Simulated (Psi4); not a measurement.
Input for Psi4:
```
memory 2 GB

molecule mol {
0 1
  Si    0.793635   -0.215555    0.717313
  H     1.842392   -0.415410   -0.312898
  Cl   -0.761958    0.201951   -0.572322
}

set basis cc-pvdz
set reference rhf

energy('scf')
print_variables()
```

Problem. What does this run give for the nuclear repulsion energy, number of basis functions, total energy, dipole moment?

Solution. 
```json
{
 "nuclear_repulsion_energy": "69.3781 Eh",
 "number_of_basis_functions": "41",
 "total_energy": "-749.0100 Eh",
 "dipole_moment": "1.37 D"
}
```
